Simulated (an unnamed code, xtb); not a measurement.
## C2H7AlB: 6 structures ranked

6 gas-phase structures of C2H7AlB, found in a search over its isomers (lower ones may exist). Each was relaxed with GFN2-xTB; where two conformers were screened, the lower at r2SCAN-D4/def2-SVP is listed:

A. `B[C](C)[AlH2]`, a doublet
B. `CB[CH][AlH2]`, a doublet
C. `C[CH][BH][AlH2]`, a doublet
D. a doublet given by its coordinates
E. a doublet given by its coordinates
F. `CB[CH2][AlH]`, a doublet

D (Å):

```csv
atom,x (Å),y (Å),z (Å)
C,-2.4170,0.4997,1.3783
C,-0.7480,-1.1918,2.2999
Al,-0.2506,0.6286,1.2133
B,-1.9349,-0.9587,1.3530
H,-3.1890,0.8881,0.7243
H,-2.3604,1.0815,2.3045
H,0.3133,1.7061,2.1742
H,-2.2419,-1.7181,0.5148
H,-0.6711,-0.6270,3.2351
H,-0.2097,-2.1301,2.3687
H,0.4418,0.5580,-0.1704
```

Close contacts (Å): C1–Al3 2.18, C1–B4 1.54, C2–Al3 2.18, C2–B4 1.54, Al3–B4 2.32, C1–H5 1.08, C1–H6 1.10, C2–H9 1.10, C2–H10 1.08, Al3–H7 1.55, Al3–H11 1.55, B4–H8 1.17.

E (Å):

| atom | x (Å) | y (Å) | z (Å) |
| --- | --- | --- | --- |
| C | -1.1199 | 1.0459 | -0.0842 |
| C | -1.1541 | 0.2125 | -1.2924 |
| Al | 0.0456 | -0.7700 | 0.0733 |
| B | -2.1818 | 1.0435 | 1.0023 |
| H | -2.1410 | 1.8475 | 1.8546 |
| H | -3.0620 | 0.2689 | 0.9665 |
| H | -0.3567 | 1.8285 | -0.1104 |
| H | -0.7150 | 0.6280 | -2.1979 |
| H | -2.0920 | -0.3105 | -1.4734 |
| H | -0.4761 | -2.0162 | 0.8136 |
| H | 1.5719 | -0.5326 | 0.0888 |

Close contacts (Å): C1–C2 1.47, C1–Al3 2.16, C1–B4 1.52, C2–Al3 2.07, C1–H7 1.09, C2–H8 1.09, C2–H9 1.09, Al3–H10 1.54, Al3–H11 1.54, B4–H5 1.17, B4–H6 1.17.

Task: Which do you expect lowest at r2SCAN-D4/def2-SVP, and how would the others follow?

Result: Calculated order at r2SCAN-D4/def2-SVP: F (0.0), D (49.9), E (65.1), B (74.3), A (114.8), C (146.9) kJ/mol.

Energies above the lowest of each column, in kJ/mol; the last columns are at BLYP-D3(BJ)/def2-SVP geometries and were run for some of them only (a dash: not run or not comparable):

```
structure  GFN2-xTB  HF/STO-3G  r2SCAN-D4/def2-SVP  BLYP-D3(BJ)/def2-SVP  CCSD(T)/def2-SVP
        F      56.9       23.0                 0.0                   0.0               0.0
        D      38.5       68.6                49.9                  49.3              55.3
        E       0.0       68.3                65.1                  46.6              54.4
        B      54.0        0.0                74.3                  63.4                 –
        A      47.4       52.3               114.8                     –                 –
        C      62.1      130.7               146.9                     –                 –
```

CCSD(T)/def2-SVP puts F lowest of those it was run on; GFN2-xTB picks E, HF/STO-3G picks B. CCSD(T)/def2-SVP orders those it was run on as F (0.0), E (54.4), D (55.3) kJ/mol. Less than 1 kcal/mol parts E and D, so the order within that pair means little. Some further structures that were screened fall inside this span and aren't listed. Flexible structures stand in one conformer each, not always the lowest. Frequencies (BLYP-D3(BJ)/def2-SVP) were run for D, E, F alone. Open shells are spin-unrestricted, some with notable spin contamination.

Over these structures GFN2-xTB departs from r2SCAN-D4/def2-SVP by 40.4 kJ/mol on average once a common shift is removed. The r2SCAN-D4/def2-SVP energy: about 2.9 s on a shared host (unnamed code).

Hardware for the timed run behind this: 2 threads of Intel Xeon Platinum 8488C (Sapphire Rapids). The machine was shared with other jobs. The unnamed code was a development build.
